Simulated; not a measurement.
Input (wB97X-V/def2-TZVP):

Input:
```yaml
crystal:
  periodic: [false, false, false]
  atoms:
    - {symbol: Cu, position_ang: [-0.32601261, -0.14402152, -0.24774018]}
    - {symbol: O, position_ang: [1.05650955, 0.35830251, 0.78178674]}
    - {symbol: H, position_ang: [1.00228917, 1.31020413, 0.93017126]}
basis:
  gaussian:
    orbitals: def2-TZVP
hamiltonian:
  xc: {name: wB97X-V}
relax: {f_tol: 0.003, max_steps: 100}
```

End of the output:

```
142 factors; integrals over basis functions are off by at most 4.2e-5 eV
mean field: 0.30 GiB planned
mean field -46699.40563279 eV, -1716.1715030110 hartree, gradient 2.6e-5 eV, S^2 0.000000; 0 other end points of the search recorded, 0 dependent functions left out
the calculation of the forces begins
reference -46699.40563106 eV, -1716.1715029475 hartree; 19, 19 occupied and 63, 63 virtual orbitals, 726 factors
relax step   4: F+E_penalty+E_count = -46699.40563279 eV  Δ(F+E_penalty+E_count) = -1.396e-5 eV  max|allowed force component| = 1.586e-2 eV/Å  Δτ_max = 0.0016 Å  (44 SCF iters, accepted)
these checks for a lower state are left out or cut short: starts, cluster_reference, orbital_swaps, neighbouring_geometries, increment
integrals: 0.03 GiB planned
726 factors; their error is unknown
integrals: 0.07 GiB planned
142 factors; integrals over basis functions are off by at most 4.2e-5 eV
mean field: 0.30 GiB planned
mean field -46699.40563659 eV, -1716.1715031507 hartree, gradient 2.2e-5 eV, S^2 0.000000; 0 other end points of the search recorded, 0 dependent functions left out
the calculation of the forces begins
reference -46699.40563486 eV, -1716.1715030872 hartree; 19, 19 occupied and 63, 63 virtual orbitals, 726 factors
relax step   5: F+E_penalty+E_count = -46699.40563659 eV  Δ(F+E_penalty+E_count) = -3.800e-6 eV  max|allowed force component| = 1.624e-4 eV/Å  Δτ_max = 0.0004 Å  (29 SCF iters, accepted)
integrals: 0.03 GiB planned
726 factors; their error is unknown
integrals: 0.07 GiB planned
142 factors; integrals over basis functions are off by at most 4.2e-5 eV
mean field: 0.30 GiB planned
mean field evaluation 64: about -46699.4056 eV, gradient 3.5e-3 eV
mean field -46699.40563659 eV, -1716.1715031507 hartree, gradient 2.2e-5 eV, S^2 0.000000; 1 other end points of the search recorded, 0 dependent functions left out
the calculation of the forces begins
reference -46699.40563486 eV, -1716.1715030872 hartree; 19, 19 occupied and 63, 63 virtual orbitals, 726 factors
Total energy: -46699.40563486 eV, -1716.1715030872 hartree
Atom 0 at    -0.325403    -0.150842    -0.248655 Å, force     0.000050     0.000022     0.000038 eV/Å
Atom 1 at     1.045747     0.363882     0.775616 Å, force    -0.000050     0.000140    -0.000007 eV/Å
Atom 2 at     1.012442     1.311445     0.937256 Å, force    -0.000000    -0.000162    -0.000032 eV/Å
Dipole moment:    -0.757982    -0.038305    -0.518386 e Å
```
